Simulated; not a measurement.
Al II, 12 electrons, occupied as [He] 2s2 2p5 3s2 3d1 (not the ground configuration).

All-electron calculation, scalar-relativistic Kohn-Sham, r2SCAN, spin-polarised, spherical densities, finite nucleus; open shells are filled with parallel spins first; meta-GGA in the generalised Kohn-Sham scheme; Fermi nuclear charge, rms radius 3.061 fm. Program: a radial shooting solver on a logarithmic mesh with Libxc functionals.

Energy parts (Ry):
total: -478.83176
kinetic: 479.79560
electron-nucleus: -1124.14069
Hartree: 200.40979
exchange-correlation: -34.89646

Orbitals (lengths in bohr, moments of r in powers of bohr; <r^-3> diverges for s and p1/2; r(max) is where P^2 peaks):
1s up: occ. 1; eigenvalue (Ry) -114.7960; r(max) 0.07839; <r^2> 0.01946
1s down: occ. 1; eigenvalue (Ry) -114.6545; r(max) 0.07835; <r^2> 0.01940
2s up: occ. 1; eigenvalue (Ry) -10.51654; r(max) 0.4870; <r^2> 0.4330
2s down: occ. 1; eigenvalue (Ry) -10.24546; r(max) 0.4890; <r^2> 0.4388
2p up: occ. 3; eigenvalue (Ry) -7.62730; <r^-3> 39.27; r(max) 0.4168; <r^2> 0.4048
2p down: occ. 2; eigenvalue (Ry) -7.31702; <r^-3> 38.57; r(max) 0.4202; <r^2> 0.4154
3s up: occ. 1; eigenvalue (Ry) -1.51132; r(max) 1.813; <r^2> 5.137
3s down: occ. 1; eigenvalue (Ry) -1.45787; r(max) 1.815; <r^2> 5.119
3p up: occ. 0; eigenvalue (Ry) -0.98823; <r^-3> 2.864; r(max) 2.047; <r^2> 6.985
3p down: occ. 0; eigenvalue (Ry) -0.91681; <r^-3> 3.019; r(max) 2.048; <r^2> 6.632
3d up: occ. 1; eigenvalue (Ry) -0.36983; <r^-3> 0.09468; r(max) 2.901; <r^2> 16.98
4s up: occ. 0; eigenvalue (Ry) -0.38214; r(max) 5.076; <r^2> 34.42

The highest occupied level is 3d up at -5.032 eV. The configuration is held as typed, so some empty levels lie below it. The spin density at the nucleus is -0.147 e/bohr^3 (1s -1.159, 2s 0.987, 3s 0.025). Spin moment in Bohr magnetons: 2.

Timing: the calculation behind this took 0.16 s (wall time) on one thread (processor not recorded).
